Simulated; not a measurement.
All-electron atom: the radium ion Ra4+ in [Xe] 4f14 5d8 6s2 6p4 7s2 (not the ground configuration).

Calculated with a radial shooting solver on a logarithmic mesh with Libxc functionals: scalar-relativistic Kohn-Sham, exchange-only LDA, spin-unpolarised, spherical densities, finite nucleus; Fermi nuclear charge, rms radius 5.7211 fm.

Energy parts (eV):
part                   energy
total              -678416.31
kinetic             783496.16
electron-nucleus  -1701210.83
Hartree             250502.00
exchange            -11203.64

Orbitals (lengths in bohr, moments of r in powers of bohr; r(max) is where P^2 peaks; r(90%) holds 90 % of the orbital's charge):
orbital,occ.,eigenvalue (eV),<1/r>,r(max),<r>,r(90%)
1s,2,-104103.2,113.4,0.008793,0.01458,0.0269
2s,2,-19186.82,26.70,0.05170,0.06124,0.0955
2p,6,-16192.59,22.82,0.04365,0.05641,0.0922
3s,2,-4805.808,9.874,0.1460,0.1580,0.232
3p,6,-3964.214,8.770,0.1476,0.1612,0.241
3d,10,-3180.156,8.180,0.1204,0.1463,0.226
4s,2,-1224.265,4.293,0.3261,0.3441,0.492
4p,6,-948.5993,3.815,0.3464,0.3688,0.533
4d,10,-653.3746,3.445,0.3502,0.3842,0.569
4f,14,-334.0376,3.091,0.3074,0.3870,0.604
5s,2,-301.1953,1.908,0.6865,0.7268,1.03
5p,6,-217.4109,1.657,0.7610,0.8158,1.16
5d,8,-124.7865,1.366,0.8695,0.9644,1.40
6s,2,-81.3093,0.8540,1.448,1.544,2.17
6p,4,-58.6402,0.7164,1.682,1.814,2.57
7s,2,-31.0883,0.4145,2.995,3.113,4.32

The highest occupied level is 7s at -31.088 eV. The density falls to 0.001 e/bohr^3 at r = 4.51 bohr. The electron density at the nucleus is 4.828e+06 e/bohr^3 (large components only). Summed over all electrons, <r^2> = 61.38 bohr^2, which gives a Langevin (diamagnetic) susceptibility term of -48.6 x 10^-6 cm^3/mol.

Time and hardware: the run behind this took 0.19 s of wall time on one thread of Arm Neoverse N1. The host was shared, so the time is rough.
